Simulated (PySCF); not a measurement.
# C₆ coefficients of unlike pairs at UHF

Calculated with PySCF 2.14 from the dipole response of each species, C₆(A,B) = (3/π) ∫ α_A(iu) α_B(iu) du, in atomic units, from isotropic polarisabilities. For ions this is the dispersion term alone; charge-induced terms of lower order in 1/R come first.

```csv
species,configuration,basis,relativity,α (bohr³),C₆ (like pair)
Si⁺,[Ne] 3s2 3p1 (2P),aug-cc-pV(T+d)Z (6s5p4d2f),none,19.64,105.9
Pb,[Xe] 4f14 5d10 6s2 6p2 (3P),def2-QZVPPD with the def2 core potential (60 electrons) (8s6p5d4f1g),core potential,62.81,744.6
N⁺,[He] 2s2 2p2 (3P),aug-cc-pV5Z (7s6p5d4f3g2h),none,3.931,8.230
At⁻,[Rn] (1S),"aug-cc-pVQZ-PP with one added diffuse shell each of s, p, d, f, g type with ECP60MDF (8s8p6d4f3g)",core potential,76.95,1184
```

(1) Estimate C₆ for N⁺ with Si⁺.

No spin-orbit coupling is included, so Pb, close to jj coupling, stand for model states.

The other pairs:

```
    pair     C₆
 At⁻, N⁺  90.69
 At⁻, Pb  937.9
At⁻, Si⁺  351.9
  N⁺, Pb  71.61
 Pb, Si⁺  277.9
```

Results:

(1) The integral gives 27.71. The combination rule 2 C_A C_B / (C_A α_B/α_A + C_B α_A/α_B) gives 27.98 and the geometric mean 29.53.
